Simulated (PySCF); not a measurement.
ClSn, doublet, at a GFN2-xTB geometry (such geometries of metal compounds can be far from the true shape) (core potentials on Sn); M06/def2-TZVP (PySCF).

A correct input:

The PySCF input:
```python
from pyscf import gto, scf, dft

mol = gto.Mole()
mol.atom = '''
    Sn   -0.00000000   -0.00000000   -0.60000371
    Cl    0.00000000    0.00000000    1.76471678
'''
mol.basis = 'def2-tzvp'
mol.ecp = {'Sn': 'def2-tzvp'}
mol.spin = 1
mol.verbose = 4
mol.build()

mf = dft.UKS(mol)
mf.xc = 'm06'
mf.kernel()
```

It converges to -674.60795 Eh.

Edit:
```diff
 mf.xc = 'm06'
+mf.max_cycles = 200
+mf.conv_tol = 1e-2
 mf.kernel()
```

Q: What happens when this is run?

A: mf.max_cycles is no attribute (max_cycle is), and conv_tol is loose. The run ends without an error, but with the wrong result: -674.60672 Eh against -674.60795 Eh for the correct input (0.77 kcal/mol).

Edit:
```diff
 '''
-mol.basis = 'def2-tzvp'
-mol.ecp = {'Sn': 'def2-tzvp'}
+mol.basis = '6-311g**'
 mol.spin = 1
```

Q: What does the program do after this edit?

A: 6-311G** has no functions for one of the elements. The program stops before any SCF cycle: `pyscf.lib.exceptions.BasisNotFoundError: Basis set not found for Sn in 6-311g**`.

Edit:
```diff
 mf.xc = 'm06'
-mf.kernel()
+mf.kernel
+print('E =', mf.e_tot)
```

Q: Predict the outcome of the edited job.

A: mf.kernel was named but not called. No SCF is run; the script ends without an error and prints an energy of 0.

Edit:
```diff
 mol.spin = 1
+mol.max_memory = 4
 mol.build()
```

Q: What happens when this is run?

A: max_memory was typed in GB, but PySCF reads MB. The program accepts it and gives the same energy as the correct input, -674.60795 Eh, so here the slip does no harm.
